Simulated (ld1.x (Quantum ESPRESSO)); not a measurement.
# Pseudopotential generation for iodine: ultrasoft, PBE, scalar-relativistic.

ld1.x (Quantum ESPRESSO) 7.5 input, shortened:

```
&input
   title='I', zed=53., rel=1, dft='PBE', iswitch=3,
   config='[Kr] 4d10 5s2 5p3.5 5d-2'
 /
 &inputp
   pseudotype=3, tm=.true., lloc=2,
   nlcc=.true., new_core_ps=.true., rcore=1.45,
   which_augfun='PSQ', rmatch_augfun_nc=.true.
 /
5
5S  1  0   2.00   0.00  1.85  1.95  0.0
5S  1  0   0.00  -0.85  1.85  1.95  0.0
5P  2  1   3.50   0.00  1.45  1.65  0.0
5P  2  1   0.00  -0.10  1.45  1.65  0.0
5D  3  2  -2.00   0.35  1.50  1.50  0.0
 &test
   configts(1)='5s2 5p3.5'
 /
```

All-electron outer shells of the reference configuration (PBE, scalar-relativistic, ld1.x):

| shell | level (eV) | outermost node (bohr) | outermost maximum (bohr) |
| --- | --- | --- | --- |
| 5s | -31.03 | 0.88 | 1.68 |
| 5p | -19.82 | 0.96 | 1.95 |

(1) Does the potential have ghost states?

(2) Is the overlap operator S = 1 + Σ q|β⟩⟨β| positive definite (Bessel basis up to 400 Ry)?

Results:

(1) Ghost state, extra bound levels that the all-electron valence spectrum of the same l lacks: p at -308.2 eV (s not tested). A true bound ghost makes a file unfit for plane-wave use. The logarithmic derivative shows an extra or strongly shifted pseudo pole above the reference energy (d near 0.70 Ry).

(2) No: its lowest eigenvalue is -25.846, in the s channel, so the generalised eigenproblem breaks down once the basis is large enough.

Test run stopped at test 1 of 7 (negative rho).

Its overlap operator is not positive definite in a basis up to 400 Ry (lowest eigenvalue s -25.85), so the file is unfit for use: the generalised eigenproblem breaks down once the basis is large enough, and its test numbers describe a broken file.

The calculation behind this took 0.99 s of wall time on one thread (processor not recorded).
